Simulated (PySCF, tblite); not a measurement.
Species: trimethyl phosphate, C₃H₉O₄P.
Geometry (GFN2-xTB, Å), atoms numbered from 1 in this order:
```
atom  x, y, z in Å
C1     2.3191   -1.1228    0.0569
O2     1.0087   -1.0376   -0.4796
P3     0.0016    0.0039    0.1858
O4     0.0610    0.1005    1.6471
O5    -1.4054   -0.4358   -0.4216
C6    -2.1290   -1.4502    0.2562
O7     0.3163    1.3502   -0.6086
C8    -0.2000    2.5605   -0.0785
H9     2.9644   -0.3755   -0.4070
H10    2.2956   -0.9617    1.1362
H11    2.6894   -2.1232   -0.1664
H12   -1.8053   -2.4349   -0.0842
H13   -3.1821   -1.3029    0.0172
H14   -1.9717   -1.3694    1.3333
H15   -0.2014    2.5224    1.0123
H16    0.4491    3.3637   -0.4264
H17   -1.2173    2.7250   -0.4364
```

Method: PBE0/pcSseg-1 in PySCF (dipole) on a GFN2-xTB geometry, gas phase.

Take the most abundant isotopes and a rigid rotor. The values belong to one conformer with, in the numbering `[CH3:1][O:2][P:3](=[O:4])([O:5][CH3:6])[O:7][CH3:8]`, C1–O2–P3–O4 -40°, O2–P3–O5–C6 87°, O2–P3–O7–C8 -167°.

Q: Give the principal moments of inertia and the rotational constants in MHz.

A: Ia = 270.16, Ib = 270.34, Ic = 419.49 u·Å²; 505379 MHz·u·Å²/I gives A = 1871, B = 1869, C = 1205 MHz.

Q: Classify the top.

A: An oblate symmetric top, as the point group C3 requires two equal moments; the computed ones differ by 0.07 % because the geometry is symmetric only within the optimiser's tolerance. Ray's parameter κ = (2B − A − C)/(A − C) = 0.996; −1 is the prolate and +1 the oblate limit.

Q: Is it planar, by Δ = Ic − Ia − Ib?

A: Not planar: Δ = Ic − Ia − Ib = -121.01 u·Å². For a rigid frame Δ = −2 Σ m c², so Σ m c² = 60.50 u·Å² lies off the ab plane: 4.21 from hydrogen and 56.29 from heavier atoms. The atom farthest from that plane is 1.56 Å away.

Q: Give the other two planar moments, Paa and Pbb, and the rms extents of the mass along the axes.

A: Paa = Σ m a² = (Ib + Ic − Ia)/2 = 209.83 and Pbb = Σ m b² = (Ia + Ic − Ib)/2 = 209.66 u·Å². With the mass M = 140.02 u, the rms extents √(P/M) along a, b and c are 1.22, 1.22, 0.66 Å.

Q: Where do the R-branch lines fall?

A: The dipole of 0.39 D lies along the symmetry axis, so ΔK = 0 and J+1 ← J falls at 2B(J+1) for every K: 3.74 GHz, 7.48 GHz, 11.22 GHz, 14.96 GHz, 18.70 GHz for J = 0 to 4.

Its GFN2-xTB frequencies are all real (lowest 56 cm⁻¹). No vibrational averaging or centrifugal distortion is included, and the geometry carries the error of its method.

On an x86-64 server with one thread, shared host, this took 46 s wall (grids of density and orbitals included). This is the PBE0/pcSseg-1 job that gave the dipole, with the shieldings it also computed.
